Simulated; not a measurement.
Values are calculated unless marked as measured or tabulated.
All-electron atom: the uranium ion U54+ in [Ar] 3d10 4s1 4p6 4d3 (not the ground configuration). Level of theory: scalar-relativistic Kohn-Sham, SCAN, spin-unpolarised, spherical densities, finite nucleus; meta-GGA in the generalised Kohn-Sham scheme; Fermi nuclear charge, rms radius 5.8571 fm (a radial shooting solver on a logarithmic mesh with Libxc functionals).

Unscreened Slater integrals over Kohn-Sham orbitals (eV).

\begin{tabular}{lr}
integral & value \\ \hline
F0(4d,4d) & 80.137 \\
F2(4d,4d) & 40.707 \\
F4(4d,4d) & 27.793 \\
F0(4d,4p) & 79.618 \\
F2(4d,4p) & 40.593 \\
G1(4d,4p) & 50.157 \\
G3(4d,4p) & 32.271 \\
F0(4d,4s) & 81.394 \\
G2(4d,4s) & 40.478 \\
F0(4d,3d) & 102.21 \\
F2(4d,3d) & 31.131 \\
F4(4d,3d) & 15.817 \\
G0(4d,3d) & 9.7732 \\
G2(4d,3d) & 12.670 \\
G4(4d,3d) & 10.052 \\
F0(4p,4p) & 79.372 \\
F2(4p,4p) & 41.162 \\
F0(4p,4s) & 81.068 \\
G1(4p,4s) & 54.273 \\
F0(4p,3d) & 100.34 \\
F2(4p,3d) & 29.365 \\
G1(4p,3d) & 9.4443 \\
G3(4p,3d) & 9.6242 \\
F0(4s,4s) & 82.969 \\
F0(4s,3d) & 103.55 \\
G2(4s,3d) & 10.159 \\
F0(3d,3d) & 181.64 \\
F2(3d,3d) & 93.153 \\
F4(3d,3d) & 60.080 \\
\end{tabular}

Derived for the open shells (J is the average intra-shell exchange parameter used in DFT+U). 4d: Racah B = F2/49 - 5 F4/441 = 0.5156 eV, C = 35 F4/441 = 2.206 eV, C/B = 4.28, F4/F2 = 0.683, J = (F2 + F4)/14 = 4.893 eV.

Time and hardware: the calculation behind this took 0.09 s on one thread (processor not recorded).
